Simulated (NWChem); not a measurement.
Molecule: C$_{3}$H$_{11}$FGaN; SMILES of its parts CN(C)C.[GaH2][F]

```xyz
17

Ga    -0.4717     1.0242     0.0000
H     -1.1578     1.2047     1.4064
H     -1.1578     1.2047    -1.4064
F      1.2575     1.5210     0.0000
C     -1.1548    -1.8720     0.0000
N      0.0488    -1.0422     0.0000
C      0.8559    -1.2667     1.2042
C      0.8559    -1.2667    -1.2042
H     -0.8996    -2.9471     0.0000
H     -1.7566    -1.6497    -0.8927
H     -1.7566    -1.6497     0.8927
H      1.6967    -0.5604     1.1965
H      1.2324    -2.3047     1.2400
H      0.2453    -1.0716     2.0965
H      1.2324    -2.3047    -1.2400
H      0.2453    -1.0716    -2.0965
H      1.6967    -0.5604    -1.1965
```
Atoms are numbered in this order, from 1.

Results from NWChem. Medium grid unless said otherwise, to which SCAN and Minnesota functionals are sensitive. Geometry: optimised at PBE0/def2-SVP. Not confirmed as a minimum by frequencies. Total energies of different functionals are on different scales.

```tsv
level	energy (Ha)	highest occupied level (eV)	orbital gap (eV)	dipole (D)
B3LYP/def2-SVP	-2200.0342	-7.40	7.97	5.20
PBE/def2-SVP	-2199.3421	-6.19	6.20	5.11
revPBE/def2-SVP	-2199.7385	-6.15	6.30	5.12
PW91/def2-SVP	-2200.0169	-6.25	6.18	5.12
LDA (Slater exchange, PW92)/def2-SVP	-2194.7043	-6.28	5.99	5.14
r2SCAN/def2-SVP	-2199.8234	-6.58	6.99	5.22
PW6B95/def2-SVP	-2201.2486	-7.73	8.54	5.21
KT2/def2-SVP	-2212.3091	-6.31	6.13	5.08
```
